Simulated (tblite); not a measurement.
Species: C₂H₈F₂GeSi.
Numbering: `[CH3:1][Ge@H:2]([CH2:3][F:4])[SiH2:5][F:6]` (hydrogens: H7, H8, H9 on C1; H10 on Ge2; H11, H12 on C3; H13, H14 on Si5)

Computed with GFN2-xTB (tblite), gas phase: L-BFGS steps from a force-field or distance-geometry start until the largest atomic force falls under 0.01 eV/Å.

Step 30: E = -586.0992 eV
```
atom  x, y, z in Å  |  force x, y, z in eV/Å
C1     -0.7831    1.7750    0.0510   -0.012   0.007  -0.008
Ge2     0.1464    0.1363   -0.5498    0.018  -0.038  -0.023
C3     -1.2405   -1.3068   -0.6891   -0.010   0.007  -0.002
F4     -1.7550   -1.5440    0.5711    0.002   0.016   0.002
Si5     1.9707   -0.4921    0.7841   -0.015   0.000   0.018
F6      1.4042   -0.7059    2.2727    0.026  -0.005   0.024
H7     -1.1952    1.6280    1.0465   -0.003  -0.020   0.002
H8     -0.1007    2.6203    0.0910    0.001   0.005  -0.005
H9     -1.5990    2.0253   -0.6220   -0.024   0.021  -0.003
H10     0.5419    0.3515   -2.0074    0.012   0.001   0.027
H11    -2.0828   -1.0150   -1.3215   -0.003  -0.020   0.000
H12    -0.8445   -2.2609   -1.0465   -0.005   0.024  -0.016
H13     2.9630    0.5621    0.9538    0.013  -0.006  -0.015
H14     2.5739   -1.7743    0.4439   -0.001   0.006  -0.001
```

Step 31: E = -586.0994 eV
```
atom  x, y, z in Å  |  force x, y, z in eV/Å
C1     -0.7842    1.7750    0.0509   -0.008   0.002  -0.009
Ge2     0.1476    0.1353   -0.5495   -0.014  -0.012  -0.011
C3     -1.2411   -1.3064   -0.6896   -0.007   0.006   0.002
F4     -1.7557   -1.5444    0.5705    0.003   0.021   0.004
Si5     1.9708   -0.4920    0.7842    0.000  -0.006   0.025
F6      1.4074   -0.7055    2.2738    0.023  -0.004   0.026
H7     -1.1966    1.6282    1.0469    0.003  -0.021  -0.015
H8     -0.1016    2.6208    0.0914   -0.010  -0.005  -0.009
H9     -1.6003    2.0244   -0.6230   -0.007   0.018   0.010
H10     0.5451    0.3508   -2.0060    0.011   0.001   0.021
H11    -2.0836   -1.0131   -1.3214    0.004  -0.025   0.000
H12    -0.8452   -2.2606   -1.0465   -0.009   0.024  -0.023
H13     2.9636    0.5619    0.9526    0.012  -0.007  -0.017
H14     2.5731   -1.7747    0.4437   -0.001   0.008  -0.001
```

Step 32: E = -586.0996 eV
```
atom  x, y, z in Å  |  force x, y, z in eV/Å
C1     -0.7853    1.7750    0.0506   -0.002  -0.007  -0.010
Ge2     0.1485    0.1340   -0.5494   -0.038   0.017   0.008
C3     -1.2418   -1.3059   -0.6900   -0.003   0.006   0.003
F4     -1.7563   -1.5443    0.5700    0.003   0.022   0.005
Si5     1.9708   -0.4921    0.7847    0.012  -0.008   0.026
F6      1.4107   -0.7053    2.2756    0.019  -0.004   0.027
H7     -1.1979    1.6279    1.0469    0.007  -0.020  -0.029
H8     -0.1026    2.6211    0.0915   -0.019  -0.015  -0.012
H9     -1.6018    2.0240   -0.6238    0.008   0.014   0.020
H10     0.5482    0.3502   -2.0041    0.012   0.002   0.009
H11    -2.0842   -1.0119   -1.3214    0.004  -0.025  -0.002
H12    -0.8461   -2.2599   -1.0470   -0.011   0.018  -0.027
H13     2.9646    0.5616    0.9511    0.009  -0.009  -0.017
H14     2.5725   -1.7749    0.4434    0.000   0.009   0.000
```

Step 33: E = -586.1000 eV
```
atom  x, y, z in Å  |  force x, y, z in eV/Å
C1     -0.7873    1.7747    0.0498    0.006  -0.018  -0.012
Ge2     0.1492    0.1322   -0.5485   -0.056   0.053   0.036
C3     -1.2432   -1.3048   -0.6906    0.003   0.005   0.004
F4     -1.7577   -1.5439    0.5692    0.003   0.020   0.006
Si5     1.9716   -0.4923    0.7863    0.019  -0.008   0.021
F6      1.4169   -0.7048    2.2790    0.016  -0.003   0.027
H7     -1.2002    1.6271    1.0463    0.010  -0.018  -0.040
H8     -0.1051    2.6215    0.0913   -0.027  -0.023  -0.014
H9     -1.6041    2.0230   -0.6253    0.021   0.008   0.028
H10     0.5532    0.3492   -2.0006    0.013   0.002  -0.008
H11    -2.0850   -1.0095   -1.3216   -0.001  -0.022  -0.006
H12    -0.8479   -2.2583   -1.0487   -0.011   0.007  -0.028
H13     2.9671    0.5608    0.9482    0.003  -0.012  -0.017
H14     2.5718   -1.7754    0.4431    0.000   0.008   0.002
```

Task: Estimate the geometry and energy of step 34. (The exact step hangs on the optimiser's Hessian estimate; all steps are aligned on step 33, rigid shifts and turns removed.)

Result: E = -586.1005 eV, largest force 0.125 eV/Å
```
atom  x, y, z in Å  |  force x, y, z in eV/Å
C1     -0.7911    1.7737    0.0482    0.015  -0.028  -0.011
Ge2     0.1497    0.1299   -0.5455   -0.060   0.088   0.066
C3     -1.2456   -1.3026   -0.6914    0.011   0.004   0.003
F4     -1.7608   -1.5431    0.5677    0.002   0.016   0.007
Si5     1.9739   -0.4930    0.7894    0.018  -0.003   0.010
F6      1.4289   -0.7038    2.2859    0.012  -0.001   0.025
H7     -1.2051    1.6257    1.0443    0.010  -0.016  -0.043
H8     -0.1105    2.6220    0.0907   -0.028  -0.028  -0.016
H9     -1.6077    2.0203   -0.6280    0.032   0.002   0.031
H10     0.5619    0.3473   -1.9939    0.011   0.001  -0.026
H11    -2.0862   -1.0043   -1.3221   -0.010  -0.015  -0.011
H12    -0.8518   -2.2550   -1.0526   -0.010  -0.010  -0.025
H13     2.9727    0.5589    0.9425   -0.004  -0.015  -0.015
H14     2.5713   -1.7765    0.4427    0.001   0.005   0.004
```

The energy changes by -0.0006 eV. The first-order estimate −F·Δx gives -0.0007 eV and the mean of the old and new forces, exact on a quadratic surface, -0.0006 eV. The step makes an angle of 77° with the force vector and moves no atom by more than 0.014 Å.

What follows is the cost of the whole relaxation. The run took 1.8 s on Arm Neoverse N1, one thread (shared host).
